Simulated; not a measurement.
The numbers below are computed, except where a source is named.
The rhodium ion Rh+, configuration [Kr] 4d8. Level of theory: scalar-relativistic Kohn-Sham, PBE, spin-polarised, spherical densities, finite nucleus; open shells are filled with parallel spins first (spin-orbit coupling, left out, can overturn this in heavy ions); Fermi nuclear charge, rms radius 4.4945 fm (a radial shooting solver on a logarithmic mesh with Libxc functionals).

Local quantities along the radius. ELF = 1/(1 + alpha^2) is the electron localisation function; alpha = (tau - tau_W)/tau_unif compares the Pauli kinetic energy density with that of the uniform gas (summed over spins). tau is taken from the large components.

```
   r/bohr * ELF (the largest magnitude, 1, reaches the edge; | marks zero)
 0.001277 |                                                      *
 0.001676 |                                                      *
   0.0022 |                                                      *
 0.002864 |                                                      *
 0.003759 |                                                      *
 0.004934 |                                                      *
 0.006477 |                                                      *
 0.008502 |                                                      *
  0.01107 |                                                      *
  0.01453 |                                                     *
  0.01907 |                                                    *
  0.02503 |                                                *
  0.03286 |                                  *
  0.04279 |                   *
  0.05616 |                  *
  0.07372 |                               *
  0.09676 |                                         *
    0.127 |                                     *
   0.1654 |                    *
   0.2171 |                  *
   0.2849 |                                   *
    0.374 |                                          *
   0.4909 |                            *
   0.6444 |         *
    0.839 |                              *
    1.101 |                                         *
    1.446 |                                 *
    1.897 |                  *
    2.491 |       *
    3.243 | *
    4.257 *
    5.587 *
```

On this mesh the ELF has minima near r = 0.049, 0.19, 0.64 bohr, which separate the shells, and maxima near 0.11 (0.76), 0.37 (0.77), 1.1 (0.76).

The calculation behind this took 0.17 s (wall time) on one thread (processor not recorded).
